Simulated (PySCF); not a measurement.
Al(H)2(Me)(MeCN) (C3H8AlN), SMILES N#CC.[AlH2][CH3] (of its parts, which are bonded in the computed structure), neutral, multiplicity 1.

Geometry: B3LYP-D3(BJ)/def2-SVP. The structure was generated by enumeration; whether it is a known compound was not checked.

Method: PBE0/def2-TZVP (PySCF).

The molecule is in vacuum.

```json
{
 "total_energy": "-416.04766 hartree",
 "highest_occupied_level": "-6.86 eV",
 "lowest_empty_level": "-0.81 eV",
 "orbital_gap": "6.04 eV",
 "dipole_moment": "8.20 D",
 "quadrupole, principal values (traceless, Buckingham form, about the centre of nuclear charge)": "-9.85, -7.69, 17.55 D·Å",
 "mean_static_polarisability": "74.8 bohr³ (11.08 Å³)",
 "polarisability_principal_values": "60.6, 67.0, 96.7 bohr³"
}
```
